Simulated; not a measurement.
The numbers below are computed, except where a source is named.
Task: Coulomb parameter of the 4d shell of the palladium ion Pd3+ in the model configuration [Kr] 4d6 5p1, as a second difference U = [E(n + 0.5) + E(n - 0.5) - 2 E(n)] / (0.5)^2 with all orbitals relaxed. "Bare": the charge of the atom changes with n. "Screened": the 5p shell takes up the change at fixed total charge, which measures U(4d,4d) + U(5p,5p) - 2 U(4d,5p). Code: a radial shooting solver on a logarithmic mesh with Libxc functionals. Model: Dirac Kohn-Sham, PBEsol, spin-unpolarised, spherical densities, point nucleus; open shells are shared between the two j in proportion to 2j + 1. Estimate both.

Result: U(bare) = 15.242 eV, U(screened by 5p) = 3.130 eV.

Run times: 5 timed runs behind this needed 0.18 to 0.19 s of wall time each (median 0.18 s), on one thread (processor not recorded).
